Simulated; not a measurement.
The numbers below are computed, except where a source is named.
Correlation energies from several functionals, in hartree. Species: Og [Rn] 5f14 6d10 7s2 7p6; Zr4+ [Kr]; Ag [Kr] 4d10 5s1; Kr3+ [Ar] 3d10 4s2 4p3; Bh [Rn] 5f14 6d5 7s2. Level of theory: non-relativistic Kohn-Sham, r2SCAN, spin-polarised, spherical densities, point nucleus; meta-GGA in the generalised Kohn-Sham scheme (a radial shooting solver on a logarithmic mesh with Libxc functionals). Every spin shell is full or empty, so the densities are truly spherical. Functionals are evaluated on that one density, not self-consistently.

| functional | Og | Zr4+ | Ag | Kr3+ | Bh |
|---|---|---|---|---|---|
| PW92 | -12.885 | -3.4744 | -4.4423 | -3.0860 | -11.541 |
| PBE | -7.8600 | -1.8565 | -2.4750 | -1.6302 | -6.9797 |
| P86 | -8.7862 | -2.1156 | -2.8035 | -1.8565 | -7.8103 |
| PW91 | -8.3917 | -2.0196 | -2.6728 | -1.7758 | -7.4608 |
| TPSS | -7.8543 | -1.8598 | -2.4759 | -1.6336 | -6.9725 |
| revTPSS | -7.9088 | -1.8838 | -2.5068 | -1.6565 | -7.0226 |
| SCAN | -7.9012 | -1.8420 | -2.4746 | -1.6327 | -7.0461 |
| B95 | -9.8526 | -2.2744 | -2.9961 | -1.9800 | -8.7246 |
| Tao-Mo | -7.7231 | -1.7792 | -2.3886 | -1.5592 | -6.8546 |

Time and hardware: 5 timed runs behind this needed 0.17 to 0.42 s of wall time each (median 0.27 s), on one thread (processor not recorded).
